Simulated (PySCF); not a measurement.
Two species compared at the same levels of theory.

First species: isopropylcyclopentane, C8H16.
Numbering: `[CH3:1][CH:2]([CH3:3])[CH:4]1[CH2:5][CH2:6][CH2:7][CH2:8]1` (hydrogens: H9, H10, H11 on C1; H12 on C2; H13, H14, H15 on C3; H16 on C4; H17, H18 on C5; H19, H20 on C6; H21, H22 on C7; H23, H24 on C8)

Cartesian coordinates in Å at the GFN2-xTB level; atoms count from 1:
```
atom  x, y, z in Å
C1    -2.092    0.346    1.280
C2    -1.321   -0.327    0.145
C3    -2.144   -0.256   -1.141
C4     0.052    0.332   -0.034
C5     0.858   -0.205   -1.222
C6     2.295    0.153   -0.866
C7     2.377   -0.206    0.616
C8     0.986    0.130    1.180
H9    -2.272    1.392    1.042
H10   -3.053   -0.141    1.428
H11   -1.539    0.298    2.215
H12   -1.169   -1.382    0.401
H13   -2.231    0.776   -1.477
H14   -3.145   -0.645   -0.968
H15   -1.685   -0.840   -1.934
H16   -0.107    1.405   -0.185
H17    0.752   -1.290   -1.282
H18    0.544    0.229   -2.170
H19    2.454    1.224   -1.004
H20    3.027   -0.384   -1.469
H21    2.577   -1.273    0.721
H22    3.171    0.335    1.129
H23    1.022    1.031    1.791
H24    0.628   -0.684    1.811
```

Second species: C8H16.
SMILES: `C[C@@H]1CCC[C@@H](C)C1`

Levels: PBE0/pcSseg-1 for HOMO energy, LUMO energy and HOMO–LUMO gap. Geometries: GFN2-xTB. All species are isolated and taken at one optimised geometry, non-relativistic unless stated. Electronic properties by PySCF.

Values for the first species:

```
HOMO energy   : -8.56 eV
LUMO energy   : 1.41 eV
HOMO–LUMO gap : 9.97 eV
```

Question: Estimate the same properties for the second species, and the change in each.

Answer: 
```json
{"property": "HOMO energy", "first": "-8.56 eV", "second": "-8.15 eV", "second less first": "+0.41 eV"}
{"property": "LUMO energy", "first": "1.41 eV", "second": "1.40 eV", "second less first": "-0.01 eV"}
{"property": "HOMO–LUMO gap", "first": "9.97 eV", "second": "9.55 eV", "second less first": "-0.42 eV"}
```

One conformer stands for the species.

Cost: of two timed runs behind this (PBE0/pcSseg-1 NMR shielding; inputs of 24 atoms), the shorter took 38 s of wall time and the longer 40 s, on one thread (processor not recorded).
